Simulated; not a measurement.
The gradient vanishes at this geometry of WH5.

```xyz
6

W      0.0000     0.0000     0.4122
H      1.5290     0.0000    -0.2814
H      0.4725     1.4542    -0.2813
H     -1.2370     0.8988    -0.2814
H     -1.2370    -0.8988    -0.2814
H      0.4725    -1.4542    -0.2813
```
Charge 0, spin multiplicity 2.

Question: Is this stationary point a minimum or a saddle point for CAM-B3LYP/def2-TZVP with def2 ECPs, unrestricted? Give the evidence from the Hessian.

Answer: Minimum. Harmonic wavenumbers (cm⁻¹): 524, 524, 879, 879, 920, 1080, 1080, 2018, 2018, 2057, 2057, 2089. Another start of this set ends 12.4 kcal/mol lower at this level (five-coordinate with largest angles of 124° and 122°; that end against this one: sorted bond angles differing by up to 40°; C2v). At this point <S²> = 0.76. Spin–orbit coupling is left out, which matters for heavy atoms. The multiplicity was held at 2; other spin states were not compared, and one may lie lower.
